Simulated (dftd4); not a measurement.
C$_{6}$H$_{7}$, charge +1, singlet, at a GFN2-xTB geometry (a state made from the parent by changing its charge); dftd4 with D4 for bp86.

Here is a job for dftd4.
```
$ dftd4 mol.xyz --func bp86 --charge 1 --json dftd4.json --noedisp

# file mol.xyz
13

C     -0.78987311    -1.14159049     0.06111148
C      0.56046502    -1.29367047     0.22561054
C      1.40035903    -0.17551598     0.17286881
C      0.89539825     1.11119779    -0.04588995
C     -0.45024024     1.29702185    -0.21419859
C     -1.37617678     0.17248506    -0.16988361
H     -1.45061302    -1.99634301     0.09942031
H      0.98628658    -2.27117768     0.39633386
H      2.46545691    -0.30901153     0.30435096
H      1.57421795     1.95025323    -0.08024965
H     -0.85430503     2.28523317    -0.38395338
H     -2.16951941     0.36691078     0.57358255
H     -1.99111696     0.15456846    -1.08719675
```

### Question
Write the output that dftd4 gives for this input, abridged.

### Answer

```
                    ____  _____ _____     ____  _  _
      -------------|  _ \|  ___|_   _|---|  _ \| || |------------
     |             | | | | |_    | | ___ | | | | || |_           |
     |             | |_| |  _|   | ||___|| |_| |__   _|          |
     |             |____/|_|     |_|     |____/   |_|            |
     |             ===================================           |
     |            E. Caldeweyher, S. Ehlert & S. Grimme          |
     |          Mulliken Center for Theoretical Chemistry        |
     |                    University of Bonn                     |
      -----------------------------------------------------------

Rational (Becke-Johnson) damping: bp86-D4-ATM
---------------------
  s6         1.0000
  s8         3.3550
  s9         1.0000
  a1         0.4365
  a2         4.9241
 alp        16.0000
--------------------

Dispersion energy:      -1.3010953034132E-02 Eh

[Info] JSON dump of results written to 'dftd4.json'
```
